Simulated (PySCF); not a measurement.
An unknown shows these calculated signals:

¹H NMR (400 MHz, computed): δ 4.84 (m, 2H), 4.27 (m, 2H), 4.25 (m, 1H), 3.69 (d, 3H), 1.54 (m, 1H), 1.42 (m, 3H).

¹³C{¹H} NMR (computed): δ 21.6 (CH3), 11.0 (CH).

Non-relativistic, single conformer, gas phase, fast rotation and ring inversion assumed for equivalent nuclei. GFN2-xTB geometry; NMR shieldings at PBE0/pcSseg-1/GIAO; PySCF 2.14.0 with density-fitted response routines.

Chemical shifts δ = σref − σ; TMS for ¹H (σ = 31.72 ppm) and ¹³C (σ = 186.93 ppm), all at this level.

**Question.** Which of these does the molecule contain: a CF3 group, a benzene ring, a Si–H bond, a three-membered ring?

**Answer.** 
- A CF3 group: no.
- A benzene ring: no.
- A Si–H bond: yes (δH 4.27 (m), 4.84 (m)).
- A three-membered ring: no.

The data belong to `[SiH2]1[C@H](C)[SiH2][Si@@H]1[SiH3]`, C2H12Si4; they needn't prove each group on their own.

Carbon signals by region: 2 below 50 ppm.

Shifts are as computed. Against solution values, carbons near 30 ppm lie about +3 ppm off and those near 130 ppm about +5 ppm. Of 1211 compounds with measured shifts, 218 miss one by over three times the rms of a fit or turn the order of signals round; such compounds aren't used in these exercises. Multiplicities follow the n + 1 count of equivalent neighbours, as no J values were calculated; m marks all less simple cases, F and P coupling included.

Timing: the PBE0/pcSseg-1 NMR shielding run behind this (18 atoms in its input) took 1.7 min on one thread of Intel Xeon at 2.5 GHz, with a peak memory of 0.9 GiB. The host was shared with other jobs.
